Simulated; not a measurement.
**What each rung costs, and what it gives**

Saddle point of C2H9AlOS, singlet (C₂H₇AlO ([CH3][Al]([CH3])[OH]) + H₂S → CH₅AlOS ([CH3][Al]([OH])[SH]) + CH₄; bonds formed: C2–H5; dative contacts that become bonds: Al1–S6; bonds broken: Al1–C2, H5–S6), PBE0-D4/def2-TZVP structure:

| atom | x (Å) | y (Å) | z (Å) |
| --- | --- | --- | --- |
| Al1 | -0.4543 | -0.0284 | -0.0728 |
| C2 | 1.1352 | 1.0680 | 0.6751 |
| C3 | -0.1451 | -0.6968 | -1.8741 |
| O4 | -1.8763 | 0.7444 | 0.4785 |
| H5 | 0.7814 | -0.3427 | 1.2717 |
| S6 | 0.1310 | -1.7544 | 1.5406 |
| H7 | 1.2856 | 1.3840 | 1.7106 |
| H8 | 2.1041 | 0.8508 | 0.2228 |
| H9 | 0.7265 | 1.9584 | 0.1706 |
| H10 | 0.8005 | -1.2424 | -1.9452 |
| H11 | -0.1082 | 0.1195 | -2.6023 |
| H12 | -0.9393 | -1.3801 | -2.1893 |
| H13 | -2.7500 | 0.5234 | 0.1638 |
| H14 | -0.6910 | -1.2036 | 2.4500 |

Barriers are electronic and count from the start structure reached by relaxing down the imaginary mode.

Basis: as named in each row; cores frozen in the correlated methods. B3LYP uses VWN-RPA correlation. Extrapolation: Hartree–Fock as exp(−7.88 √X), correlation as X^−2.97.

Times are rough, for one single point on 8 threads of a shared host (Arm Neoverse V2).

The estimate by CCSD(T) at an estimated basis limit (MP2 extrapolated from triple and quadruple zeta, plus CCSD(T) − MP2 in triple zeta) is 18.33 kcal/mol.

```
      method       basis  time (s)  barrier (kcal/mol)  method less estimate
          HF      STO-3G   under 1               55.28                 36.95
      PBE-D4      STO-3G   under 1               24.01                  5.68
       SPW92    def2-SVP   under 1                4.81                -13.52
    B3LYP-D4       6-31G   under 1               18.49                  0.16
      PBE-D4    def2-SVP   under 1                9.66                 -8.67
     PBE0-D4    def2-SVP   under 1               13.26                 -5.07
       SPW92  def2-TZVPP   under 1                6.64                -11.68
      PBE-D4  def2-TZVPP         2               11.03                 -7.30
     BLYP-D4  def2-TZVPP         2               14.84                 -3.49
    B3LYP-D4  def2-TZVPP         2               16.97                 -1.36
    BHLYP-D4  def2-TZVPP         2               20.93                  2.60
     PBE0-D4  def2-TZVPP         2               14.01                 -4.32
CAM-B3LYP-D4  def2-TZVPP         2               18.64                  0.31
     wB97M-V    def2-SVP         3               17.29                 -1.04
   r2SCAN-D4  def2-TZVPP         3               12.22                 -6.11
  r2SCAN0-D4  def2-TZVPP         4               14.75                 -3.58
     CCSD(T)    def2-SVP         4               20.77                  2.44
      B2PLYP  def2-TZVPP         4               17.94                 -0.39
    PBE-QIDH  def2-TZVPP         4               16.56                 -1.77
     wB97X-V  def2-TZVPP         6               18.86                  0.53
      B97M-V  def2-TZVPP         6               15.63                 -2.70
     wB97M-V  def2-TZVPP         6               18.51                  0.18
  RPA on PBE  def2-TZVPP         6               19.66                  1.34
         MP2  def2-QZVPP        18               16.55                 -1.77
     CCSD(T)  def2-TZVPP       150               19.10                  0.77
```

All methods are single points on the PBE0-D4 structures.

T1 diagnostic: at most 0.011.

Exchanges of this kind with a chalcogen hydride build sulfide and selenide films.

Labels in which every atom is bracketed show which atoms are joined, not bond orders.
